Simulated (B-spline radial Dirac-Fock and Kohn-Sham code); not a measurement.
What relativity does to the binding energies of Sg⁸⁷⁺

System: Sg⁸⁷⁺, configuration 1s2 2s2 2p6 3s2 3p6 3d1 (predicted ground configuration).

Both columns are ΔSCF binding energies of the configuration average from a radial finite-basis atomic code: non-relativistic Hartree-Fock with a point nucleus, and Dirac-Fock with a finite nucleus and the Coulomb interaction alone, averaged over the two j levels with weights 2j+1.

```tsv
shell	Hartree-Fock (eV)	Dirac-Fock (eV)	shift (eV)	shift (%)
1s	143553.2	174371.0	+30817.85	+21.47
2s	32072.4	41150.7	+9078.30	+28.31
2p	31440.8	34808.0	+3367.13	+10.71
3s	13214.3	15987.6	+2773.26	+20.99
3p	12935.2	14151.6	+1216.43	+9.40
3d	12569.1	12760.8	+191.69	+1.53
```

Relativity binds 1s, 2s, 2p, 3s, 3p, 3d more strongly, among those listed most of all 2s in relative terms.

Values without a named source are computed, but for edge energies of neutral atoms, which are taken from tables.
